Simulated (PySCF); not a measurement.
# Polarisability and C₆ of Po (polonium, neutral)

[Xe] 4f14 5d10 6s2 6p4, high-spin 3P determinant. Computed with PySCF 2.14 in ANO-RCC-VTZP, with scalar relativity by spin-free X2C-1e. Coupled (time-dependent) response in atomic units; α is the mean over directions. The basis has no added diffuse functions, which lowers α and C₆.

```tsv
method	mean α (bohr³)	α xx, yy, zz	C₆ (like pair)	S(−4)
M06-2X	31.14	28.31, 36.79, 28.31	367.6	199.5
```

S(−4) is the Cauchy moment in α(ω) = α(0) + S(−4) ω² + …

Reference α: 44 ± 4 bohr³ (recommended; Schwerdtfeger and Nagle, table of static dipole polarizabilities (2023 update)). Published C₆: 424.0 (Gould and Bucko (2016)).

Spin-orbit coupling is absent.

α(iu) at M06-2X:

```json
{"u (hartree)": "0", "α(iu) (bohr³)": "31.14"}
{"u (hartree)": "0.0500", "α(iu) (bohr³)": "30.65"}
{"u (hartree)": "0.100", "α(iu) (bohr³)": "29.35"}
{"u (hartree)": "0.200", "α(iu) (bohr³)": "25.56"}
{"u (hartree)": "0.300", "α(iu) (bohr³)": "21.61"}
{"u (hartree)": "0.500", "α(iu) (bohr³)": "15.30"}
{"u (hartree)": "0.750", "α(iu) (bohr³)": "10.34"}
{"u (hartree)": "1.00", "α(iu) (bohr³)": "7.444"}
{"u (hartree)": "1.50", "α(iu) (bohr³)": "4.485"}
{"u (hartree)": "2.00", "α(iu) (bohr³)": "3.063"}
{"u (hartree)": "3.00", "α(iu) (bohr³)": "1.730"}
{"u (hartree)": "5.00", "α(iu) (bohr³)": "0.7864"}
```

A single London oscillator, α(iu) = α/(1 + u²/ω²), gives C₆ = (3/4) ω α². Matching the computed C₆ needs ω = 4 × 367.6 / (3 × 31.14²) = 0.505 hartree.

The components differ because the open shell of this determinant is not spherical; for a pure term their mean is the scalar polarisability.

Spin-orbit coupling is strong in this species (close to jj coupling), so the high-spin LS determinant is a model state, not a physical level.
